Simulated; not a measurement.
Consider the redistribution: `C[CH](F)[ZnH]` + `F[SiH2][SiH3]` → `[F][ZnH]` + `CC(F)[SiH2][SiH3]`.

Computed with an electronic-structure code on PBE0-D4/def2-TZVP structures; ΔE is electronic, products minus reactants. CCSD(T)/CBS is the MP2 limit (def2-TZVPP, def2-QZVPP) plus CCSD(T) − MP2 in def2-TZVPP, frozen cores. Functionals use def2-TZVPP. Scalar relativity is left out up to krypton. Each species was taken in one conformer, which may not be the lowest.

```json
{"level": "r2SCAN-D4", "ΔE (kcal/mol)": "2.1"}
{"level": "CCSD/def2-TZVPP", "ΔE (kcal/mol)": "2.8"}
```

Question: What does CCSD(T)/CBS give? (An estimate is asked.)

Answer: the program gave: +2.0 kcal/mol. The listed levels differ from it by 0.1, 0.8 kcal/mol.

Largest T1 diagnostic among the species: 0.018.

The D4 term adds −1.4 kcal/mol with B3LYP and −0.9 kcal/mol with PBE0; it sums over pairs of atoms, weighted by their polarisabilities, and B3LYP, whose exchange is more repulsive, gets the larger term.

B3LYP here is the variant with VWN-RPA as its local correlation; programs differ in this.

CCSD(T)/CBS has its own doubt, a few kJ/mol, so smaller differences from it don't rank the levels.

Wall times of runs on species here (3 to 14 atoms): PBE0-D4/def2-TZVPP single point (4 runs), 0.81 to 3.5 s each; CCSD(T)/def2-TZVPP single point (2 runs), 13 s to 12 min each. They ran on 2 to 4 threads of various AMD EPYC and Arm Neoverse processors (where recorded). Some hosts were shared, and the program was a development build.
